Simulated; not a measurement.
Extrapolating along a basis family

System: C₃H₄N₂, singlet, at a GFN2-xTB geometry. Level: PBE/cc-pVDZ. Sums are taken with unrounded values, so a last digit can differ.

The input:
Input:
```yaml
crystal:
  periodic: [false, false, false]
  atoms:
    - {symbol: C, position_ang: [0.74536681, 0.85646308, -0.26283950]}
    - {symbol: N, position_ang: [-0.51160414, 1.07037723, -0.17743606]}
    - {symbol: C, position_ang: [-1.10080788, -0.19114801, 0.15646956]}
    - {symbol: N, position_ang: [-0.06061964, -1.16974011, 0.25877233]}
    - {symbol: C, position_ang: [1.02821499, -0.54849233, 0.01074141]}
    - {symbol: H, position_ang: [1.45363059, 1.62762026, -0.50338664]}
    - {symbol: H, position_ang: [-1.82602168, -0.48576677, -0.60674459]}
    - {symbol: H, position_ang: [-1.64733175, -0.11735808, 1.10044933]}
    - {symbol: H, position_ang: [1.98864575, -1.02989174, 0.01409921]}
basis:
  gaussian:
    orbitals: cc-pVDZ
hamiltonian:
  xc: pbe
```

The same job in three bases:

```json
[
 {"basis": "cc-pVDZ", "X": "2", "SCF energy (Eh)": "-225.929942"},
 {"basis": "cc-pVTZ", "X": "3", "SCF energy (Eh)": "-225.994551"},
 {"basis": "cc-pVQZ", "X": "4", "SCF energy (Eh)": "-226.013482"}
]
```

Q: Estimate the basis-set limit.

A: For E(X) = E∞ + A exp(-bX) three points give E∞ = E3 - (E3 - E2)²/(E1 + E3 - 2 E2) = -226.013482 - (-0.018931)²/(0.045677) = -226.02133 Eh, so the largest basis still lies 7.8 mEh above this estimate. The second step gains 0.29 of the first. The exponential form is used since the steps shrink steadily here. These limits are estimates from the fitted forms, not computed values.
